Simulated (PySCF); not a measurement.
Steps of a relaxation of [Dy(CN)2]+

[Dy(CN)2]+ (singlet in the valence; each metal's 4f electrons, 9 of them, lie in its core potential, out of spins and levels). PySCF 2.14.0, RKS PBE0, Dy lcecp-1-SVP with ECP55, C def2-SVP, N def2-SVP; non-relativistic Hamiltonian with scalar-relativistic core potentials where named; density fitting; no spin-orbit coupling. Origin of the start: template. Columns: position (Å) and force (eV/Å). Energies are counted from the last step; some of the 14 steps are shown. Forces carry noise of the integration grid, about 0.01 to 0.03 eV/Å.

Run from Python with OMP_NUM_THREADS=2. Where DIIS fails, smearing, a level shift and second-order steps follow.
It took 25 s on 2 threads of AMD EPYC 9R45 96-Core Processor (Zen 5), with other jobs on the host, from the converged density of the start.

```xyz
5
step 0  E = 0.482 eV
Dy    0.0000    0.0000   -0.3020     0.00    0.00    1.24
C     2.2263    0.0000    0.6944    -1.54    0.00   -0.45
N     3.2943    0.0000    1.1723    -0.25    0.00   -0.17
C    -2.2263    0.0000    0.6944     1.54    0.00   -0.45
N    -3.2943    0.0000    1.1723     0.25    0.00   -0.17
```

```xyz
5
step 4  E = 0.011 eV
Dy    0.0000    0.0000   -0.4843     0.00    0.00    0.28
C     1.9093    0.0000    0.7416    -0.33    0.00   -0.20
N     2.9755    0.0000    1.2164     0.08    0.00    0.06
C    -1.9093    0.0000    0.7416     0.33    0.00   -0.20
N    -2.9755    0.0000    1.2164    -0.08    0.00    0.06
```

```xyz
5
step 9  E = 0.001 eV
Dy    0.0000    0.0000   -0.5773     0.00    0.00   -0.02
C     1.8393    0.0000    0.7092     0.30    0.00    0.15
N     2.8527    0.0000    1.2952    -0.26    0.00   -0.14
C    -1.8393    0.0000    0.7092    -0.30    0.00    0.15
N    -2.8527    0.0000    1.2952     0.26    0.00   -0.14
```

Problem. Where does the relaxation end?

Solution. It converges at step 13 in C2v:
```xyz
5
step 13  E = 0
Dy    0.0000    0.0000   -0.5770
C     1.8492    0.0000    0.7011
N     2.8503    0.0000    1.3032
C    -1.8492    0.0000    0.7011
N    -2.8503    0.0000    1.3032
```

Problem. How did the contacts change?

Solution. 
```csv
contact,start (Å),end (Å)
Dy1–C2 (CN),2.439,2.248
Dy1–C4 (CN),2.439,2.248
```


An lcecp potential fixes the number of 4f electrons, so in runs with it no electron can move into or out of that shell.
